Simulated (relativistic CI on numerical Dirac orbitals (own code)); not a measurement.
Computed by Dirac-Coulomb-Breit CI, orbitals from a KLI potential per configuration, model QED, unscaled Slater integrals (own radial code, finite nucleus).

Configurations in the expansion (outside the closed core [Ne]): 3s2 3p5, 3s2 3p4 3d, 3s 3p6, 3s 3p5 3d, 3s 3p4 3d2, 3p6 3d, 3s2 3p3 3d 4p, 3s2 3p4 4s, 3s 3p4 3d 4s, 3s2 3p4 4p, 3p6 4s, 3s2 3p4 4d, 3p6 4p, 3s2 3p4 4f, 3s 3p5 4s, 3s 3p5 4p, 3p5 3d 4p, 3s 3p5 4d, 3s 3p5 4f, 3s2 3p4 5s, 3s2 3p3 4s 4p, 3s2 3p4 5p, 3s2 3p4 5d, 3s2 3p4 5f, 3s2 3p4 5g, 3s 3p4 4s2, 3s 3p5 5s, 3s2 3p4 6s, 3s2 3p3 3d2, 3s2 3p2 3d3, 3s 3p3 3d3, 3s2 3p2 3d2 4s, 3s2 3p2 3d2 4p, 3s2 3p2 3d2 4d, 3p5 3d2, 3p4 3d3, 3p4 3d2 4s, 3p4 3d2 4p, 3p4 3d2 4d, 3s2 3p3 3d 4s, 3s 3p3 3d2 4s, 3s2 3p2 3d 4s2, 3s2 3p2 3d 4s 4p, 3s2 3p2 3d 4s 4d, 3p5 3d 4s, 3p4 3d 4s2, 3p4 3d 4s 4p, 3p4 3d 4s 4d, 3s2 3p3 4s2, 3s 3p3 3d 4s2, 3s2 3p2 4s2 4p, 3s2 3p2 4s2 4d, 3s2 3p3 4p2, 3s2 3p2 3d 4p2, 3s 3p3 3d 4p2, 3s2 3p2 4s 4p2, 3s2 3p2 4p3, 3s2 3p2 4p2 4d. Double excitations out of closed p, d and f shells are left out; levels of such configurations are missing from the list, as are those of other unlisted configurations, and high levels can miss mixing partners. These lack a partner that the ground configuration has and come out too high: 3s2 3p4 4f, 3s 3p5 4p, 3s 3p5 4d, 3s 3p5 4f, 3s2 3p4 5s.

At this charge energies of transitions that change n are usually good to better than 1 %, and those within a shell (Δn = 0) to a few per cent.

Outline of the computed level scheme of Es LXXXIII. Lowest level of each configuration: 3s2 3p5 2P°_3/2 at 0.00 eV; 3s2 3p4 3d 2D_3/2 at 345.28 eV; 3s2 3p3 3d2 4F°_3/2 at 712.42 eV; 3s2 3p2 3d3 4F_3/2 at 1104.00 eV.

Some strong electric-dipole decays among the lowest 45 levels: 3s2 3p3 3d2 2F°_7/2 → 3s2 3p4 3d 2D_5/2 (3.3e+12 s⁻¹); 3s2 3p4 3d 2D_5/2 → 3s2 3p5 2P°_3/2 (3.3e+12 s⁻¹); 3s2 3p3 3d2 2P°_3/2 → 3s2 3p4 3d 2P_3/2 (3.2e+12 s⁻¹); 3s2 3p3 3d2 2G°_9/2 → 3s2 3p4 3d 2F_7/2 (2.9e+12 s⁻¹); 3s2 3p3 3d2 2G°_7/2 → 3s2 3p4 3d 4D_5/2 (2.5e+12 s⁻¹); 3s2 3p4 3d 2P_3/2 → 3s2 3p5 2P°_3/2 (2.3e+12 s⁻¹); 3s2 3p3 3d2 2P°_1/2 → 3s2 3p4 3d 2D_3/2 (1.9e+12 s⁻¹); 3s2 3p3 3d2 2F°_5/2 → 3s2 3p4 3d 2D_3/2 (1.7e+12 s⁻¹).

LS names give the leading component of a level, which can be under half, so a name can repeat, a term be missing and a line seem to break the LS rules.

The run behind this needed 12 s on one thread of Arm Neoverse V2. The host was shared, so the time is rough.
